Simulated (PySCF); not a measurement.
Precursor series Mo NH2-CH3. All species are isolated molecules in the gas phase. One relaxed conformer stands for each flexible species; it need not be the lowest. In the def2 sets, heavy atoms carry core potentials. All members: neutral, multiplicity 1. Level: B3LYP-D3(BJ)/def2-TZVP // BP86-D3(BJ)/def2-SVP (PySCF), beside PBE-D3(BJ)/def2-TZVP // BP86-D3(BJ)/def2-SVP (PySCF) at the same geometries. B3LYP has the VWN-RPA correlation part, as in Gaussian.  Orbital energies are measured against the vacuum level.

```
species           LUMO, PBE (eV)  LUMO, B3LYP-D3(BJ) (eV)
----------------  --------------  -----------------------
[Mo(NH2)2(CH3)4]           -3.36                    -2.73
[Mo(NH2)3(CH3)3]           -3.18                    -2.57
[Mo(CH3)6]                 -3.04                    -2.37
[Mo(NH2)4(CH3)2]           -2.72                 withheld
[Mo(NH2)5(CH3)]            -2.46                    -1.98
[Mo(NH2)6]                 -2.45                    -2.06
```

Q: Fit y = a + b·x, y being the LUMO at the first level, to the 5 complete rows by least squares, with x = the PBE value in eV. Give a, b and the rms residual, and predict the withheld value.

A: Means of the 5 rows: x̄ = -2.898, ȳ = -2.342 eV. Σ(x − x̄)² = 0.70568 and Σ(x − x̄)(y − ȳ) = 0.53242, so b = 0.754 and a = ȳ − b·x̄ = -0.157 eV. The rms residual is 0.049 eV. At x = -2.72 the line gives -2.21 eV. The run for [Mo(NH2)4(CH3)2] gave -2.19 eV, so the line is off by 0.02 eV, within twice the rms residual.

Codes: PySCF.
